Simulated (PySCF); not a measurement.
**Cm²⁺ (curium, charge +2) across methods**

[Rn] 5f7 7s1, high-spin 9S determinant (an excited configuration). Calculation: PySCF 2.14, in cc-pVDZ-X2C; scalar relativity by spin-free X2C-1e.

```json
{"method": "UHF", "E (hartree)": "-31218.33778", "mean ε 6p β (eV)": "-45.369", "mean ε 5f α (eV)": "-32.086", "mean ε 7s α (eV)": "-18.756", "Σ⟨r²⟩ (bohr²)": "64.38", "⟨S²⟩": "20.006"}
{"method": "r2SCAN", "E (hartree)": "-31226.78", "mean ε 6p β (eV)": "-40.593", "mean ε 5f α (eV)": "-24.399", "mean ε 7s α (eV)": "-17.102", "Σ⟨r²⟩ (bohr²)": "64.06", "⟨S²⟩": "20.004"}
{"method": "PBE0", "E (hartree)": "-31226.92", "mean ε 6p β (eV)": "-41.703", "mean ε 5f α (eV)": "-26.255", "mean ε 7s α (eV)": "-17.580", "Σ⟨r²⟩ (bohr²)": "63.97", "⟨S²⟩": "20.003"}
{"method": "LDA", "E (hartree)": "-31209.76", "mean ε 6p β (eV)": "-40.424", "mean ε 5f α (eV)": "-24.156", "mean ε 7s α (eV)": "-17.356", "Σ⟨r²⟩ (bohr²)": "63.98", "⟨S²⟩": "20.002"}
```

(1) Estimate the same row for PBE.

Spin-orbit coupling, which splits the p, d and f shells strongly at this Z, is absent.

Results:

(1) E (hartree) = -31227.81; mean ε 6p β (eV) = -39.983; mean ε 5f α (eV) = -24.011; mean ε 7s α (eV) = -17.041; Σ⟨r²⟩ (bohr²) = 64.00; ⟨S²⟩ = 20.002.
